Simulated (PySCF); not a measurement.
**How methods differ on the ionisation energy of Cf⁸⁶⁺**

Cf⁸⁶⁺ [Ne] 3s2 → Cf⁸⁷⁺ [Ne] 3s1 [3s1/2^1, M_J = 1/2], as a difference of total energies. Computed with PySCF 2.14 in an even-tempered Gaussian basis (17 s from 38 bohr⁻², ratio 2.4; 15 p from 50 bohr⁻², ratio 2.4; 4 d from 160 bohr⁻², ratio 2.6; 4 f from 240 bohr⁻², ratio 2.6), with the two-component X2C-1e Hamiltonian. Correlated levels: 1s2 frozen; the 50 highest virtual spinors dropped. "Screened" scales the spin-orbit matrix elements by Boettger's factors to mimic the two-electron term; Breit and QED terms are absent.

```csv
method,ionisation energy (eV)
GHF (spin-free),14106.6
GMP2 (spin-free),14109.5
GHF (screened spin-orbit),14102.5
GMP2 (screened spin-orbit),14106.6
```

Q: How much does correlation contribute at GMP2 (screened spin-orbit)?

A: 14106.6 − (14102.5) = 4.1 eV, measured against GHF (screened spin-orbit).

Breit and QED terms and the two-electron picture change are absent.

For comparison: 14080 ± 240 eV (theoretical estimate listed by NIST; NIST Atomic Spectra Database, ionization energies).
